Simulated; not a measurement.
Reading a saddle point

A first-order saddle point of CH$_{8}$AlNO, closed shell, PBE0-D4/def2-TZVP, with one imaginary mode of 435i cm⁻¹:

| atom | x (Å) | y (Å) | z (Å) |
| --- | --- | --- | --- |
| Al1 | -1.2606 | -0.6000 | 0.2268 |
| O2 | 0.1195 | -1.4352 | 1.3123 |
| H3 | -1.5151 | -1.4841 | -1.0656 |
| H4 | -2.4148 | -0.1489 | 1.2288 |
| H5 | 0.5515 | -0.4821 | 1.0185 |
| N6 | 0.1453 | 0.6539 | 0.0680 |
| C7 | 0.9271 | 0.8401 | -1.1467 |
| H8 | 0.0094 | -1.5122 | 2.2635 |
| H9 | 0.0096 | 1.5391 | 0.5396 |
| H10 | 0.4433 | 1.5106 | -1.8656 |
| H11 | 1.0614 | -0.1220 | -1.6464 |
| H12 | 1.9234 | 1.2408 | -0.9333 |

Program: an electronic-structure code. Basis: def2-TZVPP and def2-QZVPP. Cores are frozen in the correlated methods. Extrapolation: Hartree–Fock as exp(−7.88 √X), correlation as X^−2.97.

Problem. Which contacts change along the imaginary mode, and what lies on either side? (Judge from chemistry; the calculation decides.)

Solution. By the calculation: The step is AlH₃O ([OH][AlH2]) + CH₅N ([CH3][NH2]) → CH₆AlN ([CH3][NH][AlH2]) + H₂O (still joined by a long Al–O bond), with the molecules in contact on both sides. Shortening one way: Al1–N6, O2–H5; lengthening the same way: Al1–O2, H5–N6.
```csv
pair,one side (Å),saddle (Å),other side (Å)
Al1–N6,2.03,1.89,1.84
O2–H5,2.35,1.09,0.99
Al1–O2,1.74,1.94,2.01
H5–N6,1.02,1.54,1.99
```

Problem. Which side is lower, and how far does the saddle lie above each? (To be estimated.)

Solution. The calculation gives: The side with Al1–O2, H5–N6 short is lower by 24.62 kcal/mol; the saddle lies 26.55 kcal/mol above it and 1.93 kcal/mol above the other (CCSD(T) at an estimated basis limit (MP2 extrapolated from triple and quadruple zeta, plus CCSD(T) − MP2 in triple zeta); electronic energies).

No T1 diagnostic of these runs exceeds 0.011.

Labels in which every atom is bracketed show which atoms are joined, not bond orders.

For scale, one of the runs: CCSD(T)/def2-TZVPP, 247 basis functions, launched by `dft run in.yaml --threads 4 --pin off --events-out ev --progress --plain --max-ram 9574MiB`. The run took 2.6 min on 4 CPU threads of an Intel Xeon (shared host), with 5.1 GiB of host memory at its peak.
